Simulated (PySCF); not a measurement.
Job file and geometry (Å, from PBE0-D3(BJ)/def2-SVP) of an NMR shielding run on Ag(py)(N(SiH3)2) (SMILES [SiH3][N]([SiH3])[Ag]<-[n]1ccccc1), GIAO PBE0/pcSseg-1 Ag:def2-TZVP NMR shielding, core potentials past Kr, else non-relativistic, gas phase (PySCF); density fitting, a coarse starting grid and PySCF grid level 2 are the driver's defaults:

```
$ OMP_NUM_THREADS=1 python probes_run.py task.json out

{"job": {"kind": "nmr", "xc": "PBE0", "basis": {"default": "pcSseg-1", "Ag": "def2-TZVP"}}, "charge": 0, "multiplicity": 1}
Ag    -0.042676     0.007342    -0.690750
N     -0.018846    -0.007168     1.443573
C      1.139708    -0.090806     2.111149
C      1.201266    -0.093992     3.499758
C      0.016018    -0.005831     4.223857
C     -1.187905     0.081174     3.530053
C     -1.160528     0.076727     2.140517
H      2.047514    -0.157702     1.507556
H      2.169466    -0.164140     3.997969
H      0.029900    -0.005196     5.316111
H     -2.143181     0.151438     4.052615
H     -2.083277     0.141824     1.559353
N     -0.067513     0.008608    -2.725530
Si    -0.005661     1.523926    -3.536888
Si    -0.035255    -1.505733    -3.540072
H      1.268964     1.752735    -4.307469
H     -0.115925     2.659026    -2.558498
H     -1.117315     1.707338    -4.536742
H     -1.146766    -1.661815    -4.544546
H     -0.171956    -2.641162    -2.565351
H      1.237220    -1.760593    -4.306233
```

Task: What does the program print?

Result: 
```
coarse grid: 84368 points
cycle   1  E = -1028.0428494599  dE = -5.890e+00  |g| = 3.971e+00  |ddm| = 9.643e+00
cycle   2  E = -958.8549115531  dE =  6.919e+01  |g| = 1.048e+01  |ddm| = 6.086e+01
cycle   3  E = -1022.6753657723  dE = -6.382e+01  |g| = 4.097e+00  |ddm| = 6.117e+01
cycle   4  E = -1026.8337111057  dE = -4.158e+00  |g| = 3.012e+00  |ddm| = 1.092e+01
cycle   5  E = -1031.1948970551  dE = -4.361e+00  |g| = 1.948e+00  |ddm| = 4.014e+00
cycle   6  E = -1031.8725642846  dE = -6.777e-01  |g| = 6.755e-01  |ddm| = 1.883e+00
cycle   7  E = -1031.9614370172  dE = -8.887e-02  |g| = 4.172e-01  |ddm| = 8.621e-01
cycle   8  E = -1031.9949516265  dE = -3.351e-02  |g| = 1.893e-01  |ddm| = 3.546e-01
cycle   9  E = -1032.0023510141  dE = -7.399e-03  |g| = 7.996e-02  |ddm| = 1.345e-01
cycle  10  E = -1032.0042050182  dE = -1.854e-03  |g| = 3.101e-02  |ddm| = 1.188e-01
cycle  11  E = -1032.0045191410  dE = -3.141e-04  |g| = 5.675e-03  |ddm| = 5.506e-02
cycle  12  E = -1032.0045258766  dE = -6.736e-06  |g| = 2.842e-03  |ddm| = 8.365e-03
final grid: 175408 points
cycle  13  E = -1032.0045936680  dE =  3.873e-06  |g| = 5.025e-03  |ddm| = 6.955e-03
cycle  14  E = -1032.0045796506  dE =  1.402e-05  |g| = 9.223e-03  |ddm| = 1.232e-02
cycle  15  E = -1032.0045995503  dE = -1.990e-05  |g| = 6.620e-04  |ddm| = 8.103e-03
cycle  16  E = -1032.0045996429  dE = -9.258e-08  |g| = 5.105e-05  |ddm| = 4.753e-04
cycle  17  E = -1032.0045996435  dE = -5.657e-10  |g| = 1.460e-05  |ddm| = 6.159e-05
converged SCF energy = -1032.0045996435

GIAO shielding tensors (ppm)
atom      isotropic    diamagn.    paramagn.     s11        s22        s33       span
  0 Ag         nan         nan         nan        nan        nan        nan        nan
  1 N      -22.573     331.667    -354.240   -188.192   -153.565    274.039    462.231
  2 C       26.064     250.859    -224.796    -81.359     20.907    138.643    220.002
  3 C       53.361     257.914    -204.552    -61.494     45.480    176.098    237.592
  4 C       38.818     253.030    -214.213    -77.095     12.058    181.490    258.585
  5 C       53.320     257.937    -204.617    -61.577     45.438    176.099    237.676
  6 C       26.101     250.675    -224.574    -81.231     20.938    138.596    219.828
  7 H       22.596      32.678     -10.083     16.249     21.280     30.258     14.009
  8 H       23.693      28.708      -5.014     20.520     23.780     26.781      6.260
  9 H       23.241      26.166      -2.925     20.108     23.556     26.058      5.950
 10 H       23.691      28.603      -4.912     20.522     23.781     26.769      6.247
 11 H       22.603      32.550      -9.947     16.240     21.305     30.266     14.026
 12 N      289.772     327.345     -37.573    264.691    298.123    306.503     41.811
 13 Si     405.231     878.303    -473.072    355.821    356.278    503.594    147.773
 14 Si     405.193     878.311    -473.118    355.716    356.192    503.672    147.955
 15 H       26.228      27.607      -1.379     22.643     23.576     32.466      9.823
 16 H       26.386      29.899      -3.513     21.357     25.543     32.258     10.900
 17 H       26.219      27.401      -1.182     22.749     23.530     32.379      9.630
 18 H       26.221      27.400      -1.179     22.732     23.546     32.385      9.653
 19 H       26.385      29.905      -3.520     21.379     25.533     32.242     10.863
 20 H       26.225      27.623      -1.398     22.652     23.564     32.460      9.807
```

Task: Turn these shieldings into chemical shifts. Shifts are taken against calculated references (same method and geometry level): 15N (265.67 ppm) vs NH3; 13C (184.41 ppm), 1H (31.27 ppm), 29Si (351.99 ppm) vs TMS.

Result: Averaging equivalent atoms: N 1: 288.2; N 12: -24.1; C 2/6: 158.3; C 4: 145.6; C 3/5: 131.1; H 7/11: 8.67; H 9: 8.03; H 8/10: 7.57; H 15/16/17/18/19/20: 4.99; Si 13/14: -53.2 ppm. No reference was computed at this level for Ag. Experimental scales use liquid or dissolved standards, which lie at an offset from isolated NH3 (liquid NH3: subtract about 20 ppm). Unscaled 15N shifts of sp2 nitrogen come out 20 to 40 ppm too high even then.

Ag is described by an effective core potential, so it has no shielding of its own here; spin–orbit effects on the atoms bonded to it, which can be large, are absent, and the values of these neighbours are rough.

Size and cost of the density-fitted run: 262 basis functions, 2.1 min wall time on 1 thread of an Arm Neoverse V1, shared host; peak memory 1.5 GiB.
